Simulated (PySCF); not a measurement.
Ranking problems on computed properties.

Each SMILES stands for a single optimised conformer of the isolated species (atoms past krypton carry core potentials, spin–orbit coupling is left out); the electronic structure was computed with PySCF and density fitting.

Dipoles, sizes and rotational constants follow the conformer. The torsions of the flexible species, by atom-mapped SMILES:
- `[O:1]=[CH:2][c:3]1[cH:4][cH:5][cH:6][cH:7][n:8]1`: O1–C2–C3–C4 0°
- `[CH3:1][CH2:2][CH2:3][AsH2+:4][AlH3-:5]`: C1–C2–C3–As4 -64°, C2–C3–As4–Al5 69°
- `[CH2:1]=[CH:2][C:3]1=[C:4]([B:5]([F:6])[F:7])[CH2:8][CH2:9]1`: C1–C2–C3–C4 -179°, C3–C4–B5–F6 -2°
- `[H]/[N:1]=[CH:2]/[C:3]1=[CH:4][O:5][GaH2-:6][O+:7]=[CH:8]1`: N1–C2–C3–C4 180°

Question: Rank by smallest rotational constant, lowest first (PBE0-D3(BJ)/def2-SVP).
A. `B/C(C)=C\F`
B. `B[C@@H]1C[C@@H]1F`
C. `CCC[AsH2+][AlH3-]`
D. `O=Cc1ccccn1`

Answer: C (1.082 GHz), D (1.249 GHz), A (2.696 GHz), B (3.681 GHz).

Question: Rank by dipole moment, highest first (CAM-B3LYP/def2-SVPD at PBE0-D3(BJ)/def2-SVP geometries).
A. `[O]=[W](=[O])([Cl])[Cl]`
B. `c1cc2[se]ccc2s1`
C. `C=CC1=C(B(F)F)CC1`
D. `C#Cc1cc(=S)cco1`

Answer: D (4.61 D), C (2.73 D), A (1.85 D), B (0.14 D).

Question: By how much do the two ends of that ranking differ?

Answer: By 4.47 D, between `C#Cc1cc(=S)cco1` and `c1cc2[se]ccc2s1`.

Question: Rank by HOMO–LUMO gap, lowest first (CAM-B3LYP/def2-SVPD at PBE0-D3(BJ)/def2-SVP geometries).
A. `[H]/N=C/C1=C[O][GaH2-][O+]=C1`
B. `C[CH2][Sn]([F])([F])[F]`
C. `c1cc2[se]ccc2s1`
D. `[O]=[W](=[O])([Cl])[Cl]`
E. `C#Cc1cc(=S)cco1`

Answer: E (5.91 eV), A (7.21 eV), C (7.48 eV), D (8.90 eV), B (9.86 eV).

Question: By how much do the two ends of that ranking differ?

Answer: By 3.95 eV, between `C[CH2][Sn]([F])([F])[F]` and `C#Cc1cc(=S)cco1`.

Question: Rank by lowest singlet excitation, highest first (TDDFT CAM-B3LYP/def2-SVPD at PBE0-D3(BJ)/def2-SVP geometries).
A. `C[CH2][Sn]([F])([F])[F]`
B. `C=CC1=C(B(F)F)CC1`
C. `C#Cc1cc(=S)cco1`
D. `[H]/N=C/C1=C[O][GaH2-][O+]=C1`
E. `c1cc2[se]ccc2s1`

Answer: A (6.95 eV), B (4.94 eV), E (4.83 eV), D (4.28 eV), C (2.43 eV).

Question: By how much do the two ends of that ranking differ?

Answer: By 4.52 eV, between `C[CH2][Sn]([F])([F])[F]` and `C#Cc1cc(=S)cco1`.

Question: Rank by HOMO energy, lowest first (CAM-B3LYP/def2-SVPD at PBE0-D3(BJ)/def2-SVP geometries).
A. `C=CC1=C(B(F)F)CC1`
B. `c1cc2[se]ccc2s1`
C. `[Sn]([F])([CH2]C)([F])[F]`
D. `[O]=[W](=[O])([Cl])[Cl]`
E. `[H]/N=C/C1=C[O][GaH2-][O+]=C1`

Answer: D (-11.36 eV), C (-11.01 eV), E (-8.45 eV), A (-8.22 eV), B (-7.47 eV).

Question: Give the two extremes of that set in hartree.

Answer: `[O]=[W](=[O])([Cl])[Cl]`: -0.418 Eh; `c1cc2[se]ccc2s1`: -0.274 Eh.

Question: Rank by electronic spatial extent ⟨r²⟩ about the centre of nuclear charge, highest first (CAM-B3LYP/def2-SVPD at PBE0-D3(BJ)/def2-SVP geometries).
A. `[O]1C=C(/C=N/[H])C=[O+][GaH2-]1`
B. `C#Cc1cc(=S)cco1`
C. `c1cc2[se]ccc2s1`
D. `C=CC1=C(B(F)F)CC1`

Answer: A (1532 bohr²), B (1511 bohr²), C (1448 bohr²), D (1358 bohr²).

Wall times: PBE0-D3(BJ)/def2-SVP geometry optimisation (4 runs, 11 to 17 atoms), 17 s to 2.9 min each; TDDFT CAM-B3LYP/def2-SVPD (6 runs, 5 to 16 atoms), 15 s to 7.2 min each. They ran on one thread of various Arm Neoverse and Intel Xeon processors (where recorded). The times give a sense of scale, and aren't a controlled comparison. Some hosts were shared, so the times are rough.
